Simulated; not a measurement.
Harmonic frequencies (cm⁻¹) at PBE0-D4/def2-TZVP from the program: 27, 32, 111, 121, 141, 160, 170, 177, 198, 216, 234, 249, 266, 298, 322, 348, 386, 396, 427, 435, 498, 577, 610, 716, 769, 798, 808, 838, 881, 959, 965, 992, 1037, 3764, 3920, 3930, 3931, 3935, 3939.

Each molecule was computed in one conformer, which needn't be the lowest.

Q: Which molecule is it?
A. `[OH][Ti]([OH])([OH])[Br]`
B. `[OH][Ti]([OH])([F])[Cl]`
C. `CC[N](C)[Ti]([Cl])([Cl])[Cl]`
D. `O[Si](O)(O)[O][Ti]([OH])([OH])[OH]`

A: D.

Wall times of runs on species here: PBE0-D4/def2-TZVP vibrational analysis (4 runs), 1.7 to 3 min each. They ran on 4 to 8 threads of AMD EPYC 7R13 or Arm Neoverse V1, plus one NVIDIA H100 GPU for 2 of the runs. Shared hosts and GPUs; development build.
